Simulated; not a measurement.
Reactions of `[SiH3][SiH2][GeH2][GeH2][GeH2][SiH3]`.

Program: an electronic-structure code. Geometries: PBE0-D4/def2-TZVP. ΔE: electronic, gas phase. CBS: MP2 limit from def2 TZ/QZ plus the TZ coupled-cluster correction, frozen cores. DFT in def2-TZVPP. def2 core potentials past Kr. For Ge, I outer-core shells are correlated without core-valence functions, which leaves a few kJ/mol of doubt a bond. Scalar relativity is left out up to krypton. One conformer a species, not always the lowest.

```json
{"reaction": "`[SiH3][SiH2][GeH2][GeH2][GeH2][SiH3]` + `[CH3][AlH][OH]` → `[CH3][AlH][O][SiH2][SiH3]` + `[SiH3][GeH2][GeH2][GeH3]`", "ωB97M-V (kJ/mol)": "-69", "CCSD/CBS(def2) (kJ/mol)": "-71", "ωB97X-V (kJ/mol)": "-71"}
{"reaction": "`[SiH3][SiH2][GeH2][GeH2][GeH2][SiH3]` + `NCF` → `FCN[SiH2][SiH3]` + `[SiH3][GeH2][GeH2][GeH3]`", "ωB97M-V (kJ/mol)": "-5", "CCSD/CBS(def2) (kJ/mol)": "-3", "ωB97X-V (kJ/mol)": "-5"}
{"reaction": "`[SiH3][SiH2][GeH2][GeH2][GeH2][SiH3]` + `O=C(O)O` → `O=C(O)O[SiH2][SiH3]` + `[SiH3][GeH2][GeH2][GeH3]`", "ωB97M-V (kJ/mol)": "-48", "CCSD/CBS(def2) (kJ/mol)": "-47", "ωB97X-V (kJ/mol)": "-48"}
{"reaction": "`[SiH3][SiH2][GeH2][GeH2][GeH2][SiH3]` + `CBO` → `CBO[SiH2][SiH3]` + `[SiH3][GeH2][GeH2][GeH3]`", "ωB97M-V (kJ/mol)": "-39", "CCSD/CBS(def2) (kJ/mol)": "-41", "ωB97X-V (kJ/mol)": "-40"}
{"reaction": "`[SiH3][SiH2][GeH2][GeH2][GeH2][SiH3]` + `O[SiH2][GeH3]` → `[OH][GeH2][SiH2][SiH3]` + `[SiH3][GeH2][GeH2][SiH2][GeH3]`", "ωB97M-V (kJ/mol)": "81", "CCSD/CBS(def2) (kJ/mol)": "83", "ωB97X-V (kJ/mol)": "76"}
{"reaction": "`[SiH3][SiH2][GeH2][GeH2][GeH2][SiH3]` + HI → `[SiH3][SiH2]I` + `[SiH3][GeH2][GeH2][GeH3]`", "ωB97M-V (kJ/mol)": "-54", "CCSD/CBS(def2) (kJ/mol)": "-58", "ωB97X-V (kJ/mol)": "-54"}
{"reaction": "`[SiH3][SiH2][GeH2][GeH2][GeH2][SiH3]` + `[SiH3][SiH2][SiH2][SiH2][GeH3]` → `[SiH3][GeH2][GeH2][SiH2][SiH2][GeH3]` + `[SiH3][SiH2][GeH2][SiH2][SiH3]`", "ωB97M-V (kJ/mol)": "-2", "CCSD/CBS(def2) (kJ/mol)": "-1", "ωB97X-V (kJ/mol)": "0"}
```

Q: Give the CCSD(T)/CBS values in the same order. (An estimate is asked.)

A: Computed: -65, 1, -43, -35, 81, -54, -1 kJ/mol.

Largest T1 diagnostic: 0.015, for `O=C(O)O[SiH2][SiH3]`.

Wall times of runs on species here (2 to 20 atoms): PBE0-D4/def2-TZVPP single point (18 runs), 0.35 to 8 s each on 2 to 6 threads, plus one NVIDIA H100 GPU for 7 of the runs; PBE0-D4/def2-TZVP vibrational analysis (10 runs), 3.6 s to 4.1 min each on 2 to 4 threads, plus one NVIDIA H100 GPU for one of the runs. They ran on various AMD EPYC, Arm Neoverse and Intel Xeon processors (where recorded). Some hosts and some GPUs were shared with other jobs. The program was a development build.
